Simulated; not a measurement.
All-electron atom: K V in [Ne] 3s2 3p3 (the NIST ground configuration). All-electron calculation, scalar-relativistic Kohn-Sham, PBEsol, spin-polarised, spherical densities, point nucleus; open shells are filled with parallel spins first. Program: a radial shooting solver on a logarithmic mesh with Libxc functionals.

Normalised radial functions P(r) = r R(r), r in bohr:

r,2s up,2p down
0.007726,0.3156,0.0126
0.01099,0.4192,0.0244
0.01575,0.5437,0.0475
0.02257,0.6737,0.0909
0.03209,0.7753,0.1675
0.046,0.7959,0.3019
0.06593,0.6486,0.5171
0.09375,0.2632,0.8178
0.1344,-0.3867,1.1888
0.1911,-1.1195,1.5139
0.2739,-1.6285,1.6352
0.3925,-1.5756,1.4049
0.5582,-1.0304,0.9011
0.8,-0.4137,0.3808
1.147,-0.0884,0.0921
1.63,-0.0084,0.0109
2.337,-0.0002,0.0004
3.323,0.0000,0.0000
4.763,0.0000,0.0000

2s up: eigenvalue -416.32 eV, 1 radial node at r = 0.110 bohr, <r> = 0.387 bohr, 90 % of the charge inside 0.604 bohr. 2p down: eigenvalue -342.63 eV, 0 radial nodes, <r> = 0.349 bohr, 90 % of the charge inside 0.577 bohr.

The run behind this took 0.13 s (wall time) on one thread (processor not recorded).
